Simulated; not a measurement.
Program: an electronic-structure code. Geometries: PBE0-D4/def2-TZVP. ΔE: electronic, gas phase. CBS: MP2 limit from def2 TZ/QZ plus the TZ coupled-cluster correction, frozen cores. Functionals use def2-TZVPP. Scalar relativity is left out up to krypton. Each species was taken in one conformer, which may not be the lowest.

Reaction (cleavage of the Zn–B bond): `C[SiH2][BH][ZnH]` + `C[SiH2]N` → `C[SiH2][NH][ZnH]` + `B[SiH2]C`

(1) Is it downhill or uphill in electronic energy at CCSD(T)/CBS, and by how much? (Best estimate.)

(2) What do these levels give: ωB97M-V, B2PLYP, PBE, MP2/def2-TZVPP, CCSD(T)/def2-TZVPP, CCSD/CBS(def2)? (An estimate is asked.)

Largest T1 diagnostic among the species: 0.014.

Results:

(1) The program gave: Downhill: ΔE = -54.9 kJ/mol.

(2) Computed: ωB97M-V -49.0, B2PLYP -54.9, PBE -39.0, MP2/def2-TZVPP -63.4, CCSD(T)/def2-TZVPP -56.1, CCSD/CBS(def2) -54.7 kJ/mol.

From PBE to PBE0 (25 % exact exchange), in def2-TZVPP and without D4, ΔE moves by −3.1 kJ/mol.

Wall times of runs on species here: PBE0-D4/def2-TZVP vibrational analysis (3 runs), 82 s to 2.6 min each. They ran on 2 to 4 threads of Arm Neoverse V2 or Intel Xeon Platinum 8488C (where recorded). Some shared hosts; development build.
